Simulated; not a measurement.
Program: an electronic-structure code.

Input:

```yaml
crystal:
  periodic: [false, false, false]
  atoms:
    - { symbol: B, position_ang: [-0.6352, 0.970275, -1.786066] }
    - { symbol: Al, position_ang: [0.670786, -0.025626, -0.627243] }
    - { symbol: B, position_ang: [0.13812, -0.802716, 1.166427] }
    - { symbol: O, position_ang: [0.291187, -0.074636, 2.290939] }
    - { symbol: H, position_ang: [-0.782974, 2.127603, -1.737758] }
    - { symbol: H, position_ang: [-1.330757, 0.441256, -2.560914] }
    - { symbol: H, position_ang: [2.05811, -0.227495, -1.14443] }
    - { symbol: H, position_ang: [-0.312888, -1.882753, 1.273686] }
    - { symbol: H, position_ang: [-0.007983, -0.572309, 3.108359] }
basis:
  gaussian: { orbitals: STO-3G }
hamiltonian:
  xc: { name: BHLYP }
  dispersion: d4
md:
  timestep: 0.5
  n_steps: 25
  ensemble: nvt_langevin
  initial_velocities: maxwell_boltzmann
  seed: 384297
  masses: [{ species: H, mass: 3.016 }]
```

Launched with:

```bash
$ dft run input.yaml --threads 1 --pin off --max-ram 2048MiB --backend cpu --events-out ev --progress --plain --runs-dir out
```

Q: What does the program answer?

A: The input was rejected before any iteration.

```
Error: invalid value for `md.temperature`: is required — the nvt_* ensembles, npt_langevin and the maxwell_boltzmann velocity draw need a target temperature in K
```

Run time: the BHLYP-D4/STO-3G dynamics run behind this (9 atoms in its input) lasted 0.03 s of wall time on one thread of Arm Neoverse V1. The host was shared, so the time is rough. The program was a development build.
